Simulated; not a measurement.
Gas-phase electronic energies from the program, PBE0-D4/def2-TZVP geometries. CCSD(T)/CBS adds triple-zeta CCSD(T) − MP2 to the extrapolated MP2 energy (def2 sets, frozen cores). DFT in def2-TZVPP. B3LYP here is the variant with VWN-RPA as its local correlation; programs differ in this. For Ge outer-core shells are correlated without core-valence functions, which leaves a few kJ/mol of doubt a bond. Scalar relativity is left out up to krypton. Each species was taken in one conformer, which may not be the lowest.

Consider the cleavage of the Ge–Si bond: `CB1O[SiH]1[GeH3]` + `NC#CO` → `NC#C[O][GeH3]` + `CB1O[SiH2]1`.

```json
{"level": "PBE-D4", "ΔE (kJ/mol)": "4.6", "difference from CCSD(T)/CBS": "14.6"}
{"level": "r2SCAN-D4", "ΔE (kJ/mol)": "-6.6", "difference from CCSD(T)/CBS": "3.4"}
{"level": "PBE0-D4", "ΔE (kJ/mol)": "2.2", "difference from CCSD(T)/CBS": "12.2"}
{"level": "B3LYP-D4", "ΔE (kJ/mol)": "-11.4", "difference from CCSD(T)/CBS": "-1.4"}
{"level": "ωB97M-V", "ΔE (kJ/mol)": "-11.8", "difference from CCSD(T)/CBS": "-1.8"}
{"level": "B2PLYP", "ΔE (kJ/mol)": "-17.0", "difference from CCSD(T)/CBS": "-7.0"}
{"level": "PBE", "ΔE (kJ/mol)": "3.9", "difference from CCSD(T)/CBS": "13.9"}
{"level": "PBE0", "ΔE (kJ/mol)": "1.4", "difference from CCSD(T)/CBS": "11.4"}
{"level": "B3LYP", "ΔE (kJ/mol)": "-12.6", "difference from CCSD(T)/CBS": "-2.6"}
{"level": "MP2/def2-TZVPP", "ΔE (kJ/mol)": "-19.5", "difference from CCSD(T)/CBS": "-9.5"}
{"level": "CCSD/def2-TZVPP", "ΔE (kJ/mol)": "-15.7", "difference from CCSD(T)/CBS": "-5.7"}
{"level": "HF/def2-QZVPP", "ΔE (kJ/mol)": "-34.8", "difference from CCSD(T)/CBS": "-24.8"}
{"level": "MP2/def2-QZVPP", "ΔE (kJ/mol)": "-17.7", "difference from CCSD(T)/CBS": "-7.7"}
{"level": "SCS-MP2/def2-QZVPP", "ΔE (kJ/mol)": "-23.9", "difference from CCSD(T)/CBS": "-13.9"}
{"level": "HF/CBS(def2)", "ΔE (kJ/mol)": "-35.1", "difference from CCSD(T)/CBS": "-25.1"}
{"level": "MP2/CBS(def2)", "ΔE (kJ/mol)": "-15.2", "difference from CCSD(T)/CBS": "-5.2"}
{"level": "CCSD(T)/CBS", "ΔE (kJ/mol)": "-10.0", "difference from CCSD(T)/CBS": "0"}
```

Largest T1 diagnostic among the species: 0.015.

In def2-TZVPP, CCSD(T) changes the Hartree–Fock value by +18.7 kJ/mol (the triples alone add +1.4 kJ/mol) and MP2 changes it by +13.4 kJ/mol.

CCSD(T)/CBS has its own doubt, a few kJ/mol and more with outer-core shells, so smaller differences from it don't rank the levels.

Wall times of runs on species here (7 to 12 atoms): PBE-D4/def2-TZVPP single point (4 runs), 1.2 to 2.9 s each on 2 to 4 threads; B3LYP-D4/def2-TZVPP single point (4 runs), 1.4 to 6.5 s each on 2 to 4 threads; B97M-V/def2-TZVPP single point (2 runs), 2.8 to 8.5 s each on 2 threads; wB97M-V/def2-TZVPP single point (4 runs), 3.8 to 14 s each on 2 to 4 threads; PBE0-D4/def2-TZVP relaxation (4 runs), 14 to 69 s each on 2 to 4 threads; CCSD(T)/def2-TZVPP single point (4 runs), 18 s to 5.1 min each on 2 to 4 threads. They ran on Arm Neoverse V2 or Intel Xeon Platinum 8488C. The hosts were shared with other jobs. The program was a development build.
